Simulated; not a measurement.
Er4+, configuration [Xe] 4f10. Method: Dirac Kohn-Sham, exchange-only B88, spin-unpolarised, spherical densities, point nucleus; open shells fill j = l - 1/2 first; computed with a radial shooting solver on a logarithmic mesh with Libxc functionals.

Spin-orbit splittings of the eigenvalues, e(l+1/2) - e(l-1/2), with zeta = 2 splitting/(2l+1) and mean radii in bohr:

| shell | occ. | splitting (eV) | zeta (eV) | <r> j=l-1/2 | <r> j=l+1/2 |
|---|---|---|---|---|---|
| 2p | 6 | 917.1 | 611.4 | 0.07147 | 0.07875 |
| 3p | 6 | 192.6 | 128.4 | 0.2146 | 0.2284 |
| 3d | 10 | 42.07 | 16.83 | 0.2013 | 0.2055 |
| 4p | 6 | 43.67 | 29.11 | 0.5157 | 0.5468 |
| 4d | 10 | 7.989 | 3.195 | 0.5734 | 0.5843 |
| 4f | 10 | 1.228 | 0.3507 | 0.7242 | 0.7341 |
| 5p | 6 | 6.408 | 4.272 | 1.326 | 1.413 |
| 5d | 0 | 0.6808 | 0.2723 | 1.871 | 1.905 |

Cost: the run behind this took 0.17 s of wall time on one thread (processor not recorded).
